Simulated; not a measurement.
`[CH2]1[AlH][AlH]1` and `[I][Al]1[CH2][AlH]1` differ in one atom or group.

PBE0-D4/def2-TZVP geometries, multiplicity 1.

Elements past krypton have def2 core potentials.

| property | `[CH2]1[AlH][AlH]1` |
| --- | --- |
| HOMO energy (ωB97M-V/def2-TZVPP) / eV | -7.47 |
| HOMO–LUMO gap (ωB97M-V/def2-TZVPP) / eV | 7.15 |
| LUMO energy (PBE/def2-TZVPP) / eV | -2.79 |
| HOMO–LUMO gap (PBE/def2-TZVPP) / eV | 1.99 |
| LUMO energy (B3LYP/def2-TZVPP) / eV | -2.18 |
| zero-point energy (PBE0-D4/def2-TZVP) / kJ/mol | 95.6 |

(1) What does the change do to each property? (An estimate is asked.)

Answers

(1) Computed: 
```json
{"property": "HOMO energy (ωB97M-V/def2-TZVPP) / eV", "`[I][Al]1[CH2][AlH]1`": "-7.79", "shift": "-0.32"}
{"property": "HOMO–LUMO gap (ωB97M-V/def2-TZVPP) / eV", "`[I][Al]1[CH2][AlH]1`": "7.26", "shift": "0.11"}
{"property": "LUMO energy (PBE/def2-TZVPP) / eV", "`[I][Al]1[CH2][AlH]1`": "-2.95", "shift": "-0.16"}
{"property": "HOMO–LUMO gap (PBE/def2-TZVPP) / eV", "`[I][Al]1[CH2][AlH]1`": "2.13", "shift": "0.14"}
{"property": "LUMO energy (B3LYP/def2-TZVPP) / eV", "`[I][Al]1[CH2][AlH]1`": "-2.35", "shift": "-0.17"}
{"property": "zero-point energy (PBE0-D4/def2-TZVP) / kJ/mol", "`[I][Al]1[CH2][AlH]1`": "83.2", "shift": "-12.4"}
```

With PBE0 the HOMO falls by 0.31 eV and the LUMO falls by 0.19 eV, so the gap widens by about 0.12 eV. PBE moves the HOMO by -0.30 eV and ωB97M-V by -0.32 eV.

B3LYP here is the variant with VWN-RPA as its local correlation; programs differ in this.

Spin–orbit coupling is left out; it splits and shifts lone-pair levels of the heavy atoms by tenths of an eV.

Wall times of runs on species here (7 atoms): PBE0-D4/def2-TZVPP single point (2 runs), 2.4 to 4.4 s each; B97M-V/def2-TZVPP single point (2 runs), 8 to 15 s each; wB97M-V/def2-TZVPP single point (2 runs), 10 to 18 s each; PBE0-D4/def2-TZVP relaxation (2 runs), 21 to 54 s each; PBE0-D4/def2-TZVP vibrational analysis (2 runs), 61 s to 2.8 min each. They ran on 2 threads of Arm Neoverse V1. The hosts were shared, so the times are rough. The program was a development build.
